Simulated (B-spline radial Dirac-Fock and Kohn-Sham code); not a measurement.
Relativistic shifts of the levels of Th¹⁴⁺

System: Th¹⁴⁺, 1s2 2s2 2p6 3s2 3p6 3d10 4s2 4p6 4d10 4f14 5s2 5p6 5d8.

Both columns are ΔSCF binding energies of the configuration average from a radial atomic solver: non-relativistic Hartree-Fock with a point nucleus, and Dirac-Fock with a finite nucleus and the Coulomb interaction alone, averaged over the two j levels with weights 2j+1.

| shell | Hartree-Fock (eV) | Dirac-Fock (eV) | shift (eV) | shift (%) |
| --- | --- | --- | --- | --- |
| 1s | 96783.5 | 110575.0 | +13791.53 | +14.25 |
| 2s | 17029.9 | 20819.5 | +3789.67 | +22.25 |
| 2p | 16444.8 | 17746.8 | +1302.00 | +7.92 |
| 3s | 4484.5 | 5456.8 | +972.24 | +21.68 |
| 3p | 4200.7 | 4573.9 | +373.21 | +8.88 |
| 4s | 1320.2 | 1582.8 | +262.62 | +19.89 |
| 4p | 1189.4 | 1286.0 | +96.69 | +8.13 |
| 4f | 611.9 | 580.7 | -31.25 | -5.11 |
| 5s | 464.3 | 529.8 | +65.47 | +14.10 |
| 5p | 410.5 | 432.6 | +22.01 | +5.36 |
| 5d | 317.4 | 314.3 | -3.08 | -0.97 |

Relativity binds 1s, 2s, 2p, 3s, 3p, 4s, 4p, 5s, 5p more strongly, among those listed most of all 2s in relative terms, and 4f, 5d more weakly, because the contracted s and p shells screen the nucleus better.

Values without a named source are computed, but for edge energies of neutral atoms, which are taken from tables.
